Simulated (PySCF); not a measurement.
Geometry:
```json
{"atom": "Sn1", "x (Å)": "-0.498", "y (Å)": "0.119", "z (Å)": "1.452"}
{"atom": "C2", "x (Å)": "-2.137", "y (Å)": "1.387", "z (Å)": "2.039"}
{"atom": "C3", "x (Å)": "0.356", "y (Å)": "-0.944", "z (Å)": "3.117"}
{"atom": "N4", "x (Å)": "0.859", "y (Å)": "1.056", "z (Å)": "0.211"}
{"atom": "Sn5", "x (Å)": "0.486", "y (Å)": "-0.126", "z (Å)": "-1.440"}
{"atom": "C6", "x (Å)": "-0.375", "y (Å)": "0.949", "z (Å)": "-3.093"}
{"atom": "C7", "x (Å)": "2.119", "y (Å)": "-1.385", "z (Å)": "-2.060"}
{"atom": "N8", "x (Å)": "-0.862", "y (Å)": "-1.066", "z (Å)": "-0.195"}
{"atom": "H9", "x (Å)": "-3.060", "y (Å)": "0.796", "z (Å)": "2.130"}
{"atom": "H10", "x (Å)": "-1.928", "y (Å)": "1.868", "z (Å)": "3.005"}
{"atom": "H11", "x (Å)": "-2.276", "y (Å)": "2.161", "z (Å)": "1.271"}
{"atom": "H12", "x (Å)": "1.044", "y (Å)": "-1.712", "z (Å)": "2.739"}
{"atom": "H13", "x (Å)": "-0.437", "y (Å)": "-1.428", "z (Å)": "3.706"}
{"atom": "H14", "x (Å)": "0.907", "y (Å)": "-0.252", "z (Å)": "3.771"}
{"atom": "H15", "x (Å)": "1.809", "y (Å)": "1.258", "z (Å)": "0.515"}
{"atom": "H16", "x (Å)": "0.415", "y (Å)": "1.449", "z (Å)": "-3.672"}
{"atom": "H17", "x (Å)": "-1.073", "y (Å)": "1.705", "z (Å)": "-2.708"}
{"atom": "H18", "x (Å)": "-0.916", "y (Å)": "0.259", "z (Å)": "-3.758"}
{"atom": "H19", "x (Å)": "2.984", "y (Å)": "-0.771", "z (Å)": "-2.351"}
{"atom": "H20", "x (Å)": "2.403", "y (Å)": "-2.042", "z (Å)": "-1.227"}
{"atom": "H21", "x (Å)": "1.818", "y (Å)": "-2.000", "z (Å)": "-2.920"}
{"atom": "H22", "x (Å)": "-1.800", "y (Å)": "-1.327", "z (Å)": "-0.490"}
```

Geometry: PBE0-D3(BJ)/def2-SVP; GIAO shifts from PySCF 2.14, gas phase, scalar relativity only through the core potential, averaged over equivalent atoms.

At PBE0/pcSseg-1 (def2-TZVP on Sn) (272 basis functions, 59 s wall time on 1 thread of an AMD EPYC 9R45 96-Core, shared host):
| atoms | δ (ppm) |
| --- | --- |
| C2/C3/C6/C7 | 1.5 |
| N4/N8 | 43.0 |
| H9/H10/H11/H12/H13/H14/H16/H17/H18/H19/H20/H21 | 0.43 |
| H15/H22 | -0.04 |

δ = σ(ref) − σ, references computed at the same level: 13C (σ = 184.41 ppm), 1H (σ = 31.27 ppm) vs TMS; NH3 for 15N (σ = 265.67 ppm).

Task: Estimate the result of repeating the calculation with B3LYP/pcSseg-1 (def2-TZVP on Sn).

Result: 
```json
{"atoms": "C2/C3/C6/C7", "δ at B3LYP/pcSseg-1 (def2-TZVP on Sn)": "2.4", "change": "+0.9"}
{"atoms": "N4/N8", "δ at B3LYP/pcSseg-1 (def2-TZVP on Sn)": "49.9", "change": "+6.9"}
{"atoms": "H9/H10/H11/H12/H13/H14/H16/H17/H18/H19/H20/H21", "δ at B3LYP/pcSseg-1 (def2-TZVP on Sn)": "0.45", "change": "+0.02"}
{"atoms": "H15/H22", "δ at B3LYP/pcSseg-1 (def2-TZVP on Sn)": "0.04", "change": "+0.08"}
```

δ = σ(ref) − σ, references computed at the same level: TMS for 13C (σref 179.24) and 1H (σref 31.38); NH3 for 15N (σref 263.54).

The largest change is at N4/N8 (nitrogen bonded to 2 Sn, H). Cost: 272 basis functions, 47 s wall time on 1 thread of an AMD EPYC 9R45 96-Core, shared host.

Sn is described by an effective core potential, so it has no shielding of its own here; spin–orbit effects on the atoms bonded to it, which can be large, are absent, and the values of these neighbours are rough. Experimental scales use liquid or dissolved standards, which lie at an offset from isolated NH3 (liquid NH3: subtract about 20 ppm).
